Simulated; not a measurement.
Values are calculated unless marked as measured or tabulated.
Species: Po. Configuration: [Hg] 6p4.

Code: a radial shooting solver on a logarithmic mesh with Libxc functionals. Model: Dirac Kohn-Sham, LDA (Slater exchange, Perdew-Wang correlation), spin-unpolarised, spherical densities, finite nucleus; open shells are shared between the two j in proportion to 2j + 1; Fermi nuclear charge, rms radius 5.5628 fm.

Energy parts (hartree):
| part | energy |
|---|---|
| total | -22228.6130 |
| kinetic | 26074.5818 |
| electron-nucleus | -56433.8115 |
| Hartree | 8525.7508 |
| exchange-correlation | -395.1341 |

Orbitals (lengths in bohr, moments of r in powers of bohr; r(90%) holds 90 % of the orbital's charge):
orbital     occ.  eigenvalue (hartree)   <1/r>  r(90%)      <r^2>
1s1/2          2             -3416.333   105.0  0.0286  0.0003362
2s1/2          2             -616.1302   26.09   0.102   0.005025
2p1/2          2             -592.7444   26.07  0.0887   0.003519
2p3/2          4             -502.5794   20.52   0.101   0.004697
3s1/2          2             -149.4995   9.560   0.248    0.03254
3p1/2          2             -138.8167   9.479   0.240    0.02947
3p3/2          4             -118.5638   8.022   0.263    0.03576
3d3/2          4             -100.9251   7.926   0.237    0.02717
3d5/2          6             -96.64409   7.607   0.243    0.02886
4s1/2          2             -34.72912   4.073   0.531     0.1549
4p1/2          2             -30.04950   3.967   0.538     0.1564
4p3/2          4             -25.01547   3.460   0.587     0.1870
4d3/2          4             -17.36840   3.269   0.607     0.1923
4d5/2          6             -16.42875   3.156   0.623     0.2027
4f5/2          6              -6.47113   2.836   0.673     0.2163
4f7/2          8              -6.25128   2.794   0.682     0.2223
5s1/2          2              -6.29435   1.723    1.15     0.7343
5p1/2          2              -4.63826   1.604    1.23     0.8303
5p3/2          4              -3.63177   1.417    1.36      1.011
5d3/2          4              -1.29444   1.144    1.72      1.535
5d5/2          6              -1.16720   1.101    1.79      1.647
6s1/2          2              -0.62706  0.6312    2.99      4.770
6p1/2    1.33333              -0.28075  0.5083    3.80      7.381
6p3/2    2.66667              -0.18987  0.4326    4.46      10.02

The highest occupied level is 6p3/2 at -5.167 eV. Summed over all electrons, <r^2> = 76.31 bohr^2, which gives a Langevin (diamagnetic) susceptibility term of -60.4 x 10^-6 cm^3/mol. The electron density at the nucleus is 3.203e+06 e/bohr^3.

Run on one thread of a shared host, so times are rough (Intel(R) Xeon(R) Platinum 8488C): 0.17 s of CPU time, 0.19 s wall, 14 iterations on 2440 mesh points.
